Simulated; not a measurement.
A set of 12 reactions (ligand exchange), with CCSD(T)/CBS values in kJ/mol:

```csv
reaction,ΔE
`[NH2][GaH][SiH3]` + HCl → `[SiH3][GaH][Cl]` + NH₃,-74.5
`[F][SnH2][AsH2]` + `S[S][GeH3]` → `[GeH3][S]S[AsH2]` + `[F][SnH3]`,40.9
`NB(N)Br` + HCl → `NB(N)Cl` + HBr,-4.6
`O[SiH2]C[Si](O)(F)F` + NH₃ → `N[Si](O)(F)F` + `C[SiH2]O`,-42.5
`[BH2][SnH2][CH2]F` + H–F → `F[CH2][SnH2][F]` + BH₃,-60.5
`N[SiH](Cl)[GeH3]` + `N[SiH3]` → `N[SiH](Cl)N[SiH3]` + GeH₄,-69.9
`[CH3][In]([NH2])[GeH3]` + H–F → `[CH3][In]([F])[GeH3]` + NH₃,-59.3
`[SiH3][S][AlH][SH]` + `NCF` → `FC[NH][AlH][SH]` + `[SiH3]S`,37.3
`C[CH2][Zn][CH3]` + `C[Si](C)(C)O` → `[CH3][Zn][O][Si](C)(C)C` + `CC`,-109.3
`[F][Sn]([F])([F])[GeH3]` + `F[SiH](F)S` → `F[SiH](F)[S][GeH3]` + `[F][SnH]([F])[F]`,14.6
`B[O][AlH][NH2]` + HBr → `[NH2][AlH][Br]` + `BO`,-33.4
`[F][Mg][Br]` + `CNC` → `C[N](C)[Mg][F]` + HBr,161.9
```

Calculated with an electronic-structure code (gas phase, PBE0-D4/def2-TZVP geometries, no zero-point term in ΔE). CCSD(T)/CBS is the MP2 limit (def2-TZVPP, def2-QZVPP) plus CCSD(T) − MP2 in def2-TZVPP, frozen cores. This one scheme is used for every species. Functionals use def2-TZVPP. B3LYP here is the variant with VWN-RPA as its local correlation; programs differ in this. def2 core potentials past Kr. For As, Br, Ga, Ge, In, Mg, Sn outer-core shells are correlated without core-valence functions, which leaves a few kJ/mol of doubt a bond. Scalar relativity is left out up to krypton. One conformer a species, not always the lowest.

Q: Give the mean, mean absolute and largest difference (level minus CCSD(T)/CBS, kJ/mol) for: PBE-D4, B3LYP-D4, ωB97X-V, PBE, r2SCAN, B3LYP, HF/def2-TZVPP, MP2/def2-TZVPP, SCS-MP2/def2-TZVPP, CCSD/def2-TZVPP, CCSD(T)/def2-TZVPP, MP2/def2-QZVPP, SCS-MP2/def2-QZVPP, CCSD/CBS(def2). (Best estimate.)

A: The calculation gave: 
| level | mean | mean absolute | largest |
| --- | --- | --- | --- |
| PBE-D4 | 1.6 | 7.0 | 16.2 |
| B3LYP-D4 | -2.6 | 5.1 | -13.7 |
| ωB97X-V | -2.9 | 4.7 | -12.7 |
| PBE | 1.3 | 6.7 | 20.2 |
| r2SCAN | -2.1 | 4.8 | -15.9 |
| B3LYP | -3.0 | 8.3 | -19.3 |
| HF/def2-TZVPP | -8.6 | 15.1 | 36.0 |
| MP2/def2-TZVPP | -0.9 | 3.0 | -6.8 |
| SCS-MP2/def2-TZVPP | -3.4 | 4.0 | -7.7 |
| CCSD/def2-TZVPP | -1.5 | 2.6 | -6.4 |
| CCSD(T)/def2-TZVPP | -1.0 | 2.6 | -6.1 |
| MP2/def2-QZVPP | -0.6 | 1.9 | -5.1 |
| SCS-MP2/def2-QZVPP | -3.2 | 3.7 | -9.4 |
| CCSD/CBS(def2) | -0.5 | 2.0 | 4.4 |

The largest T1 diagnostic in the set is 0.015, for `[F][SnH]([F])[F]` (customary mark 0.02).

CCSD(T)/CBS is a level of theory with its own doubt, and the functionals carry their triple-zeta basis error, so these figures describe this set and don't rank the functionals.

Wall-clock times of runs on species here (2 to 19 atoms): PBE-D4/def2-TZVPP single point (42 runs), 0.2 to 10 s each on 2 to 4 threads, plus one NVIDIA H100 GPU for 3 of the runs; wB97X-V/def2-TZVPP single point (42 runs), 0.4 to 21 s each on 2 to 4 threads, plus one NVIDIA H100 GPU for 3 of the runs; MP2/def2-QZVPP single point (27 runs), 3.6 to 55 s each on 2 to 4 threads, plus one NVIDIA H100 GPU for 3 of the runs; PBE0-D4/def2-TZVP vibrational analysis (35 runs), 1.2 s to 3.4 min each on 2 to 4 threads, plus one NVIDIA H100 GPU for 3 of the runs. They ran on various AMD EPYC, Arm Neoverse and Intel Xeon processors (where recorded). Some hosts and some GPUs were shared, so the times are rough. The program was a development build.
